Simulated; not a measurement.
Li I, 3 electrons, occupied as [He] 2s1 (the NIST ground configuration).

Calculated with a radial shooting solver on a logarithmic mesh with Libxc functionals: Dirac Kohn-Sham, PBE, spin-unpolarised, spherical densities, finite nucleus; Fermi nuclear charge, rms radius 2.444 fm.

Energy parts (Ry):
part                     energy
total                 -14.90440
kinetic                14.80873
electron-nucleus      -34.20363
Hartree                 8.06454
exchange-correlation   -3.57404

Orbitals (lengths in bohr, moments of r in powers of bohr; r(max) is where P^2 peaks; r(90%) holds 90 % of the orbital's charge):
| orbital | occ. | eigenvalue (Ry) | r(max) | r(90%) | <1/r> | <r^4> |
|---|---|---|---|---|---|---|
| 1s1/2 | 2 | -3.81123 | 0.3610 | 1.06 | 2.673 | 0.6027 |
| 2s1/2 | 1 | -0.21125 | 3.133 | 6.17 | 0.3541 | 615.2 |

The highest occupied level is 2s1/2 at -2.874 eV. The density falls to 0.001 e/bohr^3 at r = 4.16 bohr. The electron density at the nucleus is 14.06 e/bohr^3. For comparison, the ionisation energy in NIST's Atomic Spectra Database is 5.392 eV (measured). In exact Kohn-Sham theory the highest level is minus the ionisation energy, but local and semilocal functionals leave it too shallow, through self-interaction and a potential that decays too fast; potentials with the right tail come closer. Summed over all electrons, <r^2> = 19.13 bohr^2, which gives a Langevin (diamagnetic) susceptibility term of -15.2 x 10^-6 cm^3/mol.

Beside tabulated values, note that spin-unpolarised runs miss the spin-polarisation part of the exchange energy of open shells.

Time and hardware: the calculation behind this took 0.04 s (wall time) on one thread (processor not recorded).
